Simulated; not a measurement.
**Molecular dynamics of BH₁₀NOSi₃**

input.yaml

```yaml
crystal:
  periodic: [false, false, false]
  atoms:
    - { symbol: B, position_ang: [-1.265659, -1.541935, 1.139132] }
    - { symbol: Si, position_ang: [-0.393847, -0.875538, -0.441295] }
    - { symbol: Si, position_ang: [1.787068, -1.441914, -0.559488] }
    - { symbol: Si, position_ang: [-0.453373, 1.43859, -0.43771] }
    - { symbol: "N", position_ang: [0.397135, 2.273849, 0.892889] }
    - { symbol: O, position_ang: [-2.059092, 2.072855, -0.300421] }
    - { symbol: H, position_ang: [-0.742779, -1.469841, 2.194799] }
    - { symbol: H, position_ang: [-2.360981, -1.979416, 1.116889] }
    - { symbol: H, position_ang: [-1.06016, -1.286506, -1.673592] }
    - { symbol: H, position_ang: [1.98677, -2.883306, -0.528555] }
    - { symbol: H, position_ang: [2.523502, -0.868697, 0.558278] }
    - { symbol: H, position_ang: [2.396424, -0.937323, -1.782123] }
    - { symbol: H, position_ang: [0.218102, 1.884692, -1.66702] }
    - { symbol: H, position_ang: [0.100432, 1.865642, 1.826256] }
    - { symbol: H, position_ang: [1.430113, 2.034685, 0.847274] }
    - { symbol: H, position_ang: [-2.526555, 1.691663, -1.141212] }
basis:
  gaussian: { orbitals: STO-3G }
hamiltonian:
  xc: pbe
  dispersion: d4
md:
  timestep: 0.5
  n_steps: 250
  ensemble: nve
  temperature: 300.0
  initial_velocities: maxwell_boltzmann
  seed: 471401
scf:
  lower_state_search: "off"
```

Launched with:

```bash
$ dft run input.yaml --threads 1 --pin off --max-ram 2048MiB --backend cpu --events-out ev --progress --plain --runs-dir out
```

It starts from a relaxed structure.

Output, in part (step lines, the closing report, with atoms numbered from 0):

```
md step     0: t =     0.00 fs  T =   300.0 K  F+E_penalty+E_count = -27660.16616256 eV  E_kin = 0.542892 eV  conserved = -27659.62327056 eV  (16 SCF iters)
[... lines left out ...]
Total energy: -27659.87261727 eV, -1016.4815701496 hartree
Atom 0 at    -1.354094    -1.693072     0.998734 Å, force    -0.852682     0.905990    -1.014095 eV/Å
Atom 1 at    -0.439518    -0.899691    -0.520824 Å, force     0.284140    -0.368532     0.642680 eV/Å
Atom 2 at     1.767487    -1.327012    -0.381137 Å, force     0.554747    -0.462918     0.982851 eV/Å
Atom 3 at    -0.486687     1.422306    -0.490667 Å, force    -0.705690    -0.409985    -0.219937 eV/Å
Atom 4 at     0.641785     2.239471     0.619283 Å, force     1.084546    -0.273764    -0.158704 eV/Å
Atom 5 at    -2.045610     2.035575    -0.027217 Å, force     0.120626     0.111535    -0.181751 eV/Å
Atom 6 at    -0.956116    -1.551386     2.084110 Å, force     0.349673    -0.236083     0.388052 eV/Å
Atom 7 at    -2.483447    -2.033093     0.871387 Å, force     0.255266    -0.308792     0.143747 eV/Å
Atom 8 at    -0.922989    -1.196800    -1.858245 Å, force    -0.160264    -0.272284    -0.049440 eV/Å
Atom 9 at     2.376655    -2.676650    -0.523305 Å, force    -0.677928     0.488099     0.166969 eV/Å
Atom 10 at     2.270742    -0.741106     0.882295 Å, force    -0.257644    -0.389479    -0.331101 eV/Å
Atom 11 at     2.431824    -0.547627    -1.351684 Å, force     0.560183     0.660145    -0.974466 eV/Å
Atom 12 at    -0.067207     1.765238    -1.868897 Å, force    -0.099921     0.163380     0.307650 eV/Å
Atom 13 at     0.439075     1.992737     1.631308 Å, force    -0.305327    -0.098322     0.062236 eV/Å
Atom 14 at     1.570922     1.708941     0.467946 Å, force    -0.309170     0.537390     0.151861 eV/Å
Atom 15 at    -2.613545     1.946805    -0.890467 Å, force     0.159444    -0.046381     0.083448 eV/Å
Dipole moment:    -0.022240    -0.116849    -0.240767 e Å
```

The steps, from the saved trajectory:

```
time (fs)  T (K)  potential energy less start (eV)  conserved less start (meV/atom)
        0    300                             0.000                             0.00
        4    187                             0.206                             0.09
        8    106                             0.352                             0.09
       12    138                             0.294                             0.06
       16    169                             0.239                             0.11
       20    197                             0.188                             0.05
       24    142                             0.287                             0.07
       28    115                             0.336                             0.09
       32    177                             0.224                             0.04
       36    162                             0.252                             0.09
       40    127                             0.315                             0.10
       44    127                             0.314                             0.06
       48    109                             0.348                             0.11
       52    165                             0.246                             0.07
       56    198                             0.185                             0.06
       60    170                             0.237                             0.10
       64    162                             0.251                             0.05
       68    135                             0.300                             0.08
       72    161                             0.253                             0.07
       76    185                             0.208                             0.05
       80    123                             0.323                             0.12
       84    137                             0.296                             0.08
       88    172                             0.232                             0.04
       92    146                             0.280                             0.09
       96    150                             0.272                             0.05
      100    134                             0.301                             0.07
      104    127                             0.316                             0.11
      108    162                             0.250                             0.07
      112    139                             0.293                             0.10
      116    159                             0.256                             0.07
      120    177                             0.223                             0.04
      124    129                             0.311                             0.11
```

The run went to its last step. The conserved energy stayed within 0.13 meV per atom of its start (net change 0.084 meV per atom), so the integration is sound. Over the second half the temperature averaged 0.50 of the 300 K drawn at the start: a run that starts near a minimum puts about half its kinetic energy into the potential. A run of 0.12 ps of so small a system gives no equilibrium averages. Limits of this set-up: minimal basis.

The same pairs are bonded in the first frame and the last. Pairs count as bonded within 1.25 times the sum of covalent radii (0.12 Å more for H–H).

Last frame:

```xyz
16
Properties=species:S:1:pos:R:3
B -1.354 -1.693 0.999
Si -0.440 -0.900 -0.521
Si 1.768 -1.327 -0.381
Si -0.487 1.422 -0.491
N 0.642 2.240 0.619
O -2.046 2.036 -0.027
H -0.956 -1.551 2.084
H -2.483 -2.033 0.871
H -0.923 -1.197 -1.858
H 2.377 -2.677 -0.523
H 2.271 -0.741 0.882
H 2.432 -0.548 -1.352
H -0.067 1.765 -1.869
H 0.439 1.993 1.631
H 1.571 1.709 0.468
H -2.614 1.947 -0.890
```

The run took 6.9 min on 1 thread of Intel(R) Xeon(R) 6975P-C (Granite Rapids), with other jobs on the host, peak memory 0.11 GiB.
